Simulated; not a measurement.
Neutral palladium, 46 electrons, occupied as [Kr] 4d10 (the NIST ground configuration).

Method: Dirac Kohn-Sham, PBE, spin-unpolarised, spherical densities, point nucleus; computed with a radial shooting solver on a logarithmic mesh with Libxc functionals.

Energy parts (eV):
part                       energy
total                 -137334.258
kinetic                143448.100
electron-nucleus      -332908.004
Hartree                 56050.672
exchange-correlation    -3925.025

Orbitals (lengths in bohr, moments of r in powers of bohr; <r^-3> diverges for s and p1/2; r(max) is where P^2 peaks):
orbital  occ.  eigenvalue (eV)   r(max)   <1/r>  <r^-3>  small-component weight
1s1/2       2        -24152.72  0.02065   48.24       -                2.83e-02
2s1/2       2        -3525.398   0.1169   11.09       -                5.91e-03
2p1/2       2        -3269.921  0.09051   11.07       -                5.92e-03
2p3/2       4        -3110.517  0.09468   10.43    3252                5.69e-03
3s1/2       2        -635.5838   0.3420   3.863       -                1.65e-03
3p1/2       2        -534.7681   0.3285   3.767       -                1.59e-03
3p3/2       4        -506.9848   0.3383   3.612   576.0                1.53e-03
3d3/2       4        -328.5348   0.2807   3.444   87.71                1.42e-03
3d5/2       6        -322.9956   0.2836   3.404   82.79                1.40e-03
4s1/2       2         -85.2845   0.8517   1.461       -                4.07e-04
4p1/2       2         -54.2242   0.8937   1.335       -                3.50e-04
4p3/2       4         -49.7983   0.9188   1.286   91.60                3.32e-04
4d3/2       4          -4.3162    1.092  0.8920   7.158                1.74e-04
4d5/2       6          -3.8814    1.105  0.8741   6.591                1.68e-04

The highest occupied level is 4d5/2 at -3.881 eV. Summed over all electrons, <r^2> = 45.16 bohr^2, which gives a Langevin (diamagnetic) susceptibility term of -35.8 x 10^-6 cm^3/mol. The density falls to 0.001 e/bohr^3 at r = 4.08 bohr.

Timing: the run behind this took 0.12 s on one thread (processor not recorded).
